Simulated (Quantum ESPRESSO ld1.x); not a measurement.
Values are calculated unless marked as measured or tabulated.
The fermium ion Fm3+, configuration [Rn] 5f10 6f1 (not the ground configuration). Level of theory: Dirac Kohn-Sham, BP86, spin-unpolarised, spherical densities, point nucleus; open shells are shared between the two j in proportion to 2j + 1 (ld1.x of Quantum ESPRESSO 7.5).

Unscreened Slater integrals over Kohn-Sham orbitals (hartree). Large and small components are both included. Empty in this configuration: 6d3/2.

| integral | value |
|---|---|
| F0(6f7/2,6f7/2) | 0.20335 |
| F2(6f7/2,6f7/2) | 0.11184 |
| F4(6f7/2,6f7/2) | 0.075030 |
| F6(6f7/2,6f7/2) | 0.055657 |
| F0(6f7/2,6f5/2) | 0.20432 |
| F2(6f7/2,6f5/2) | 0.11225 |
| F4(6f7/2,6f5/2) | 0.075234 |
| G2(6f7/2,6f5/2) | 0.11222 |
| G4(6f7/2,6f5/2) | 0.075223 |
| G6(6f7/2,6f5/2) | 0.055774 |
| F0(6f7/2,5f7/2) | 0.26046 |
| F2(6f7/2,5f7/2) | 0.034826 |
| F4(6f7/2,5f7/2) | 0.012758 |
| F6(6f7/2,5f7/2) | 0.0075541 |
| G0(6f7/2,5f7/2) | 0.0085446 |
| G2(6f7/2,5f7/2) | 0.0093998 |
| G4(6f7/2,5f7/2) | 0.0072790 |
| G6(6f7/2,5f7/2) | 0.0056898 |
| F0(6f7/2,5f5/2) | 0.26078 |
| F2(6f7/2,5f5/2) | 0.033817 |
| F4(6f7/2,5f5/2) | 0.012346 |
| G2(6f7/2,5f5/2) | 0.0093394 |
| G4(6f7/2,5f5/2) | 0.0071900 |
| G6(6f7/2,5f5/2) | 0.0056126 |
| F0(6f7/2,6d3/2) | 0.24853 |
| F2(6f7/2,6d3/2) | 0.082545 |
| G3(6f7/2,6d3/2) | 0.036222 |
| G5(6f7/2,6d3/2) | 0.026090 |
| F0(6f5/2,6f5/2) | 0.20531 |
| F2(6f5/2,6f5/2) | 0.11270 |
| F4(6f5/2,6f5/2) | 0.075475 |
| F0(6f5/2,5f7/2) | 0.26275 |
| F2(6f5/2,5f7/2) | 0.035365 |
| F4(6f5/2,5f7/2) | 0.012834 |
| G2(6f5/2,5f7/2) | 0.0090786 |
| G4(6f5/2,5f7/2) | 0.0070813 |
| G6(6f5/2,5f7/2) | 0.0055471 |
| F0(6f5/2,5f5/2) | 0.26306 |
| F2(6f5/2,5f5/2) | 0.034306 |
| F4(6f5/2,5f5/2) | 0.012385 |
| G0(6f5/2,5f5/2) | 0.0081611 |
| G2(6f5/2,5f5/2) | 0.0089928 |
| G4(6f5/2,5f5/2) | 0.0069769 |
| F0(6f5/2,6d3/2) | 0.25088 |
| F2(6f5/2,6d3/2) | 0.084771 |
| G1(6f5/2,6d3/2) | 0.060982 |
| G3(6f5/2,6d3/2) | 0.038534 |
| F0(5f7/2,5f7/2) | 0.87261 |
| F2(5f7/2,5f7/2) | 0.43584 |
| F4(5f7/2,5f7/2) | 0.28563 |
| F6(5f7/2,5f7/2) | 0.21013 |
| F0(5f7/2,5f5/2) | 0.88354 |
| F2(5f7/2,5f5/2) | 0.44140 |
| F4(5f7/2,5f5/2) | 0.28940 |
| G2(5f7/2,5f5/2) | 0.44064 |
| G4(5f7/2,5f5/2) | 0.28899 |
| G6(5f7/2,5f5/2) | 0.21268 |
| F0(5f7/2,6d3/2) | 0.52500 |
| F2(5f7/2,6d3/2) | 0.17763 |
| G3(5f7/2,6d3/2) | 0.073182 |
| G5(5f7/2,6d3/2) | 0.056132 |
| F0(5f5/2,5f5/2) | 0.89491 |
| F2(5f5/2,5f5/2) | 0.44752 |
| F4(5f5/2,5f5/2) | 0.29364 |
| F0(5f5/2,6d3/2) | 0.52698 |
| F2(5f5/2,6d3/2) | 0.17389 |
| G1(5f5/2,6d3/2) | 0.086335 |
| G3(5f5/2,6d3/2) | 0.068826 |
| F0(6d3/2,6d3/2) | 0.43018 |
| F2(6d3/2,6d3/2) | 0.23242 |

Timing: the calculation behind this took 0.89 s of wall time on one thread (processor not recorded).
